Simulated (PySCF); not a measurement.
C3H9N, singlet, at a GFN2-xTB geometry.

The PySCF input:
```python
from pyscf import gto, scf, dft

mol = gto.Mole()
mol.atom = '''
    C     1.835037    0.232087    0.492866
    C     0.588484    0.279358   -0.380446
    C    -0.636597   -0.270001    0.346524
    N    -1.777532   -0.301253   -0.555681
    H     2.690924    0.635416   -0.042840
    H     1.690082    0.817255    1.398921
    H     2.060650   -0.792329    0.780391
    H     0.742837   -0.308116   -1.286421
    H     0.391208    1.310944   -0.682578
    H    -0.816930    0.330817    1.255747
    H    -0.441342   -1.299367    0.661706
    H    -2.002306    0.638746   -0.866112
    H    -2.593944   -0.673258   -0.082717
'''
mol.basis = 'def2-svpd'
mol.charge = 0
mol.spin = 0
mol.verbose = 4
mol.max_memory = 1800
mol.build()

mf = dft.RKS(mol)
mf.xc = 'pbe0'
mf = mf.density_fit(auxbasis='def2-universal-jkfit')
mf.kernel()
```

Q: Give the HOMO-LUMO gap at the level DF-PBE0/def2-SVPD (PySCF).

A: 7.67 eV

Q: What is the computed number of basis functions (DF-PBE0/def2-SVPD)?

A: 152

Q: What Mulliken (on the basis functions themselves) charges in atom order does DF-PBE0/def2-SVPD give?

A: C1 0.39, C2 -0.50, C3 0.35, N4 -0.21, H5 0.00, H6 0.05, H7 0.04, H8 0.00, H9 -0.01, H10 -0.08, H11 -0.08, H12 0.03, H13 0.00. The diffuse functions of def2-SVPD distort Mulliken charges, so the positive methyl carbon and the weakly negative nitrogen are artefacts of the basis and don't show the molecule's real polarity.

Q: Predict the nuclear repulsion energy from DF-PBE0/def2-SVPD.

A: 131.8305 Eh

Q: What dipole moment does DF-PBE0/def2-SVPD give?

A: 1.20 D

Q: Predict the HOMO energy from DF-PBE0/def2-SVPD.

A: -6.81 eV
